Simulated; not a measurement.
All-electron atom: a nucleus of charge 102.7 with 101 electrons in [Rn] 5f14 7s1.

Calculated with a radial shooting solver on a logarithmic mesh with Libxc functionals: Dirac Kohn-Sham, BLYP, spin-unpolarised, spherical densities, finite nucleus; Fermi nuclear charge, rms radius 5.9 fm (estimated from 0.836 A^(1/3) + 0.57 fm).

Energy parts (hartree):
| part | energy |
|---|---|
| total | -37435.8539 |
| kinetic | 49159.2957 |
| electron-nucleus | -99688.5070 |
| Hartree | 13685.5955 |
| exchange-correlation | -592.2381 |

Orbitals (lengths in bohr, moments of r in powers of bohr):
orbital,occ.,eigenvalue (hartree),<1/r>,<r^4>
1s1/2,2,-5590.911,151.6,1.065e-07
2s1/2,2,-1091.219,39.44,0.00001357
2p1/2,2,-1058.379,39.59,7.418e-06
2p3/2,4,-811.1777,25.92,0.00001743
3s1/2,2,-285.0252,14.12,0.0004825
3p1/2,2,-269.5104,14.07,0.0003985
3p3/2,4,-210.9409,10.43,0.0007392
3d3/2,4,-186.5641,10.34,0.0004542
3d5/2,6,-175.5576,9.702,0.0005368
4s1/2,2,-77.34322,6.053,0.009303
4p1/2,2,-70.01769,5.954,0.009173
4p3/2,4,-53.92942,4.711,0.01578
4d3/2,4,-42.40195,4.540,0.01555
4d5/2,6,-39.59339,4.315,0.01789
4f5/2,6,-24.40145,4.084,0.01608
4f7/2,8,-23.60894,3.999,0.01718
5s1/2,2,-18.37536,2.763,0.1475
5p1/2,2,-15.28620,2.653,0.1679
5p3/2,4,-11.01886,2.171,0.2940
5d3/2,4,-6.50606,1.952,0.4409
5d5/2,6,-5.88132,1.859,0.5187
6s1/2,2,-2.98689,1.144,3.579
6p1/2,2,-2.04976,1.019,5.689
6p3/2,4,-1.39217,0.8073,12.71
5f5/2,6,-0.89220,1.349,3.070
5f7/2,8,-0.79808,1.304,3.712
7s1/2,1,-0.57510,0.4050,169.3

The highest occupied level is 7s1/2 at -15.649 eV. The electron density at the nucleus is 1.542e+07 e/bohr^3. The density falls to 0.001 e/bohr^3 at r = 4.11 bohr. Summed over all electrons, <r^2> = 59.26 bohr^2, which gives a Langevin (diamagnetic) susceptibility term of -46.9 x 10^-6 cm^3/mol.

Timing: the run behind this took 0.16 s of wall time on one thread (processor not recorded).
